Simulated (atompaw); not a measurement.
# Cutoff test, gadolinium, PAW (atompaw)

Gd (Z = 64), PAW, made with atompaw 4.2.0.5 (PBEsol, scalar-relativistic). Core [Kr] 4d10, reference 4f7 5s2 5p6 5d1 6s1.5 6p0.5. Waves: 5s (bound): rc 1.50 bohr; 6s (bound): rc 3.00 bohr; 5p (bound): rc 1.75 bohr; 6p (bound): rc 2.65 bohr; 5d (bound): rc 3.00 bohr; 5d channel at 3.45 Ry: rc 3.00 bohr; 4f (bound): rc 1.40 bohr; 4f channel at 2.15 Ry: rc 1.40 bohr. Local part: troulliermartins scheme with l = 4 at -0.5 Ry, radius 2.50 bohr. Core correction: smooth core density matched at 1.65 bohr. Augmentation charge: besselshape compensation charge, radius 2.85 bohr; PAW radius 3.00 bohr; waves and projectors: custom rrkj vanderbiltortho.

The pseudo-atom Hamiltonian at the reference potential is diagonalised in spherical Bessel functions j_l(qr) that vanish at 20 bohr, with q² up to the cutoff. All-electron valence levels (Ry): 5s -3.7070, 6s -0.3331, 5p -2.0535, 6p -0.1199, 5d -0.2263, 4f -0.6906.

Problem. How do the lowest levels (Ry) of each channel move with the cutoff, and are there ghosts?

Solution.

```json
{"cutoff (Ry)": "8", "s #1": "-3.6807", "s #2": "-0.3331", "s #3": "-0.0130", "p #1": "-1.9212", "p #2": "-0.0833", "p #3": "0.0430", "d #1": "-0.2164", "d #2": "0.0345", "f #1": "0.0837", "f #2": "0.1944", "Σ f·Δε (mRy)": "6295.4"}
{"cutoff (Ry)": "15", "s #1": "-3.7058", "s #2": "-0.3331", "s #3": "-0.0130", "p #1": "-2.0330", "p #2": "-0.1153", "p #3": "0.0325", "d #1": "-0.2261", "d #2": "0.0341", "f #1": "0.0837", "f #2": "0.1933", "Σ f·Δε (mRy)": "5547.8"}
{"cutoff (Ry)": "25", "s #1": "-3.7062", "s #2": "-0.3331", "s #3": "-0.0130", "p #1": "-2.0530", "p #2": "-0.1197", "p #3": "0.0312", "d #1": "-0.2263", "d #2": "0.0341", "f #1": "-0.0730", "f #2": "0.0842", "Σ f·Δε (mRy)": "4327.7"}
{"cutoff (Ry)": "40", "s #1": "-3.7068", "s #2": "-0.3331", "s #3": "-0.0130", "p #1": "-2.0534", "p #2": "-0.1199", "p #3": "0.0312", "d #1": "-0.2263", "d #2": "0.0341", "f #1": "-0.5837", "f #2": "0.0839", "Σ f·Δε (mRy)": "750.0"}
{"cutoff (Ry)": "60", "s #1": "-3.7069", "s #2": "-0.3331", "s #3": "-0.0130", "p #1": "-2.0535", "p #2": "-0.1199", "p #3": "0.0312", "d #1": "-0.2263", "d #2": "0.0341", "f #1": "-0.6835", "f #2": "0.0838", "Σ f·Δε (mRy)": "49.9"}
{"cutoff (Ry)": "90", "s #1": "-3.7069", "s #2": "-0.3331", "s #3": "-0.0130", "p #1": "-2.0535", "p #2": "-0.1199", "p #3": "0.0312", "d #1": "-0.2263", "d #2": "0.0341", "f #1": "-0.6898", "f #2": "0.0838", "Σ f·Δε (mRy)": "6.0"}
{"cutoff (Ry)": "120", "s #1": "-3.7069", "s #2": "-0.3331", "s #3": "-0.0130", "p #1": "-2.0535", "p #2": "-0.1199", "p #3": "0.0312", "d #1": "-0.2263", "d #2": "0.0341", "f #1": "-0.6905", "f #2": "0.0838", "Σ f·Δε (mRy)": "1.1"}
{"cutoff (Ry)": "180", "s #1": "-3.7070", "s #2": "-0.3331", "s #3": "-0.0130", "p #1": "-2.0535", "p #2": "-0.1199", "p #3": "0.0312", "d #1": "-0.2263", "d #2": "0.0341", "f #1": "-0.6906", "f #2": "0.0838", "Σ f·Δε (mRy)": "0.2"}
{"cutoff (Ry)": "400", "s #1": "-3.7070", "s #2": "-0.3331", "s #3": "-0.0130", "p #1": "-2.0535", "p #2": "-0.1199", "p #3": "0.0312", "d #1": "-0.2263", "d #2": "0.0341", "f #1": "-0.6906", "f #2": "0.0838", "Σ f·Δε (mRy)": "0.0"}
```

Result: no extra level below or beside the all-electron valence levels (s, p, d, f tested); 10 mRy is reached at 80 Ry and 1 mRy at 140 Ry.

Run time: the atompaw run behind this took 11 s (wall time) on one thread (processor not recorded).
